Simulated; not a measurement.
All-electron atom: the tin ion Sn3+ in [Kr] 4d10 5s1. Method: scalar-relativistic Kohn-Sham, PBE, spin-unpolarised, spherical densities, point nucleus; computed with a radial shooting solver on a logarithmic mesh with Libxc functionals.

Normalised radial functions P(r) = r R(r), r in bohr:

r,3s,4d
0.004412,0.4059,0.0001
0.00685,0.5315,0.0005
0.01072,0.6365,0.0016
0.01665,0.6368,0.0053
0.02606,0.4027,0.0172
0.04046,-0.1516,0.0502
0.06332,-0.8686,0.1336
0.09832,-1.0397,0.2931
0.1539,0.0529,0.4943
0.2389,1.6221,0.5141
0.374,1.7674,0.0595
0.5807,0.6846,-0.6945
0.9089,0.0786,-1.0431
1.411,0.0019,-0.7180
2.209,0.0000,-0.2511
3.43,0.0000,-0.0377
5.368,0.0000,-0.0014
8.335,0.0000,0.0000

3s: eigenvalue -874.89 eV, 2 radial nodes at r = 0.0366, 0.152 bohr, <r> = 0.339 bohr, 90 % of the charge inside 0.499 bohr. 4d: eigenvalue -55.063 eV, 1 radial node at r = 0.388 bohr, <r> = 1.08 bohr, 90 % of the charge inside 1.67 bohr.

Cost: the calculation behind this needed 0.12 s of wall time on one thread of Arm Neoverse V2. The host was shared, so the time is rough.
